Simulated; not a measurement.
Consider the isomerisation: `BC(=C)S` → `BSC=C`.

Computed with an electronic-structure code on PBE0-D4/def2-TZVP structures; ΔE is electronic, products minus reactants. CCSD(T)/CBS adds triple-zeta CCSD(T) − MP2 to the extrapolated MP2 energy (def2 sets, frozen cores). One conformer a species, not always the lowest.

```csv
level,ΔE (kcal/mol)
CCSD/def2-SVP,-19.9
HF/def2-TZVPP,-17.3
```

**Question.** What does CCSD(T)/CBS give? (Best estimate.)

**Answer.** Computed: -18.8 kcal/mol. The listed levels differ from it by -1.1, 1.5 kcal/mol.

Largest T1 diagnostic among the species: 0.014.

In def2-TZVPP, CCSD(T) changes the Hartree–Fock value by −1.5 kcal/mol (the triples alone add −0.3 kcal/mol) and MP2 changes it by −1.9 kcal/mol. Leaving LDA and LC-ωPBE aside and taking each functional with its dispersion term where it has one, the values, not all of them listed here, spread over 1.6 kcal/mol, from PBE-D4 to BHLYP-D4.

CCSD(T)/CBS has its own doubt, a few kJ/mol and more with outer-core shells, so smaller differences from it don't rank the levels.

Wall times of runs on species here (9 atoms): CCSD(T)/def2-SVP single point (2 runs), 2.1 to 2.5 s each; PBE0-D4/def2-TZVP vibrational analysis (2 runs), 99 s to 1.8 min each. They ran on 2 threads of AMD EPYC 7B13 or Arm Neoverse V2. The hosts were shared with other jobs. The program was a development build.
